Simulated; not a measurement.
Reactions of C$_{4}$H$_{8}$Si (`C#CC[SiH2]C`).

Gas-phase electronic energies from the program, PBE0-D4/def2-TZVP geometries. CBS: MP2 limit from def2 TZ/QZ plus the TZ coupled-cluster correction, frozen cores. This one scheme is used for every species. DFT in def2-TZVPP. B3LYP here is the variant with VWN-RPA as its local correlation; programs differ in this. Triplets are unrestricted, without spin–orbit coupling. For As outer-core shells are correlated without core-valence functions, which leaves a few kJ/mol of doubt a bond. Scalar relativity is left out up to krypton. One conformer a species, not always the lowest.

| reaction | ωB97X-V (eV) | B2PLYP (eV) | CCSD/CBS(def2) (eV) | B3LYP-D4 (eV) | CCSD(T)/CBS(def2) (eV) |
| --- | --- | --- | --- | --- | --- |
| `C#CC[SiH2]C` → `C#CC[SiH3]` + `[CH2]` (triplet) | 5.08 | 4.87 | 4.86 | 4.90 | 4.98 |
| `C#CC[SiH2]C` + H–F → `C#CC[SiH2]F` + CH₄ | -1.47 | -1.54 | -1.46 | -1.50 | -1.43 |
| `C#CC[SiH2]C` + `COC(=O)O` → `C#CCOC(=O)OC` + `C[SiH3]` | 0.93 | 0.94 | 0.99 | 0.93 | 0.98 |
| `C#CC[SiH2]C` → `C#CC` + `C[SiH]` | 2.52 | 2.34 | 2.38 | 2.36 | 2.42 |
| `C#CC[SiH2]C` + `[AsH3]` → `C[SiH2]C[AsH2]` + `C#C` | 0.17 | 0.17 | 0.10 | 0.19 | 0.09 |
| `C#CC[SiH2]C` → `CC#C[SiH2]C` | -0.44 | -0.50 | -0.46 | -0.47 | -0.45 |
| `C#CC[SiH2]C` + `CNB(F)F` → `CN(C)B(F)F` + `C#CC[SiH3]` | 0.69 | 0.70 | 0.72 | 0.69 | 0.72 |
| `C#CC[SiH2]C` + `BN` → `BN[SiH2]C` + `C#CC` | -0.45 | -0.48 | -0.48 | -0.45 | -0.46 |
| `C#CC[SiH2]C` + `C=CC(=O)O` → `C#CCOC(=O)C=C` + `C[SiH3]` | 0.90 | 0.90 | 0.96 | 0.90 | 0.95 |
| `C#CC[SiH2]C` + `SS` → `C[SiH2]CSS` + `C#C` | 0.26 | 0.28 | 0.24 | 0.25 | 0.20 |

Largest T1 diagnostic: 0.015, for `C=CC(=O)O`.

Wall-clock times of runs on species here (2 to 14 atoms): PBE0-D4/def2-TZVPP single point (23 runs), 0.15 to 6 s each on 2 to 4 threads, plus one NVIDIA H100 GPU for 2 of the runs; PBE0-D4/def2-TZVP vibrational analysis (17 runs), 1.2 s to 3.8 min each on 2 to 4 threads. They ran on various AMD EPYC, Arm Neoverse and Intel Xeon processors (where recorded). Some hosts and some GPUs were shared, and the program was a development build.
